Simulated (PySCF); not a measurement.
Molecule: SMILES O=[N+]([O-])c1cccs1, C4H3NO2S.

Bonds (- single, = double, # triple, : aromatic): O1=N2 1.214 Å, N2-O3 1.211 Å, N2-C4 1.436 Å, C4:C5 1.372 Å, C5:C6 1.416 Å, C6:C7 1.376 Å, C7:S8 1.712 Å, S8:C4 1.720 Å. C5 carries H9; C6 carries H10; C7 carries H11. Formal charges: N2 +1, O3 -1.

Geometry PBE0-D3(BJ)/def2-SVP throughout; GIAO in PySCF 2.14, gas phase, one conformer, non-relativistic; equivalent atoms averaged; functional PBE0.

For orientation, 6-31G gives these absolute shieldings σ: O1/O3 -284.0, N2 -97.5, C4 39.6, C7 64.4, C6 77.1, C5 76.2, S8 369.8, H9 24.48, H11 25.14 ppm.

A run gave: O1/O3 -264.3, N2 -116.0, C4 25.3, C7 47.7, C6 57.6, C5 54.9, S8 261.6, H9 23.45, H11 23.98 ppm (absolute shieldings σ).

Question: Which basis set was used in that run?
A. pcSseg-1
B. 6-311+G(2d,p)
C. STO-3G
D. 6-31G*

Answer: B. O1/O3 tells them apart best: 6-311+G(2d,p) gives -264.3, STO-3G gives -248.7, 6-31G* gives -220.0, pcSseg-1 gives -282.8 ppm.

Time and hardware: 5 timed runs behind this (inputs of 11 atoms) took 4.1 to 31 s of wall time each (median 12 s), on one thread of Arm Neoverse V1. Of these: PBE0/STO-3G NMR shielding, 4.1 s; PBE0/6-311+G(2d,p) NMR shielding, 31 s. Each time covers all that its run computed. The hosts were shared with other jobs.
